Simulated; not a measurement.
Starting geometry of a relaxation: Al2Cl4, start arrangement: two intended bridges, folded.

```xyz
6

Al    -0.2470    -0.3237    -1.3380
Al    -0.2470    -0.3237     1.3380
Cl    -0.2470    -0.3237    -3.5680
Cl    -0.2470    -0.3237     3.5680
Cl     1.7556    -0.3237     0.0000
Cl    -0.7676     1.6187     0.0000
```
Charge 0, spin multiplicity 1.

The numbers are results of PBE0-D3(BJ)/def2-TZVP, restricted, not measurements.

After 7 energy evaluations the energy has fallen by 81.8 kJ/mol and the atoms keep the folded, doubly bridged ring, a network that is three-dimensional, 7 bonds (2 Al with 4 neighbours, 2 Cl with 1 neighbour, 2 Cl with 2 neighbours). Against the start: Al1–Al2, counted here among the bonds, shortens (2.68 → 2.33 Å). The end point (C2v): saddle of order 2, 108i, 50i cm⁻¹. The lowest imaginary mode moves mainly Al1, Al2. The symmetry of the start probably held the run here.
Pushed off the saddle, the structure relaxes by a further 44.1 kJ/mol and now the atoms rearrange to a network that is three-dimensional, 5 bonds (1 Al with 2 neighbours, 1 Al with 4 neighbours, 4 Cl with 1 neighbour). No longer counted as bonds: Al2–Cl5 (2.38 → 3.68 Å), Al2–Cl6 (2.38 → 3.69 Å). The end point (C3v): very flat minimum (lowest mode 16 cm⁻¹; its symmetry is not resolved).

Final geometry:
Distances (Å): Al1–Al2 2.710, Al1–Cl3 2.103, Al1–Cl5 2.103, Al1–Cl6 2.103, Al2–Cl4 2.088; angles (°): Al2–Al1–Cl3 99.3, Al2–Al1–Cl5 99.1, Al2–Al1–Cl6 99.1, Cl3–Al1–Cl5 117.5, Cl3–Al1–Cl6 117.5, Cl5–Al1–Cl6 117.5, Al1–Al2–Cl4 179.8.

Another start of this set ends 39.76 kJ/mol lower at this level ([Cl][Al]([Cl])[Al]([Cl])[Cl]; D2d). Bonds are judged by distance (1.2 times the sum of covalent radii, 1.32 for bridging hydrogen, 1.5 where pieces are held stiffly; atoms across a flat four-ring of two O, N, S or halogen bridges, and doubly bridged s-block atoms, are not joined).
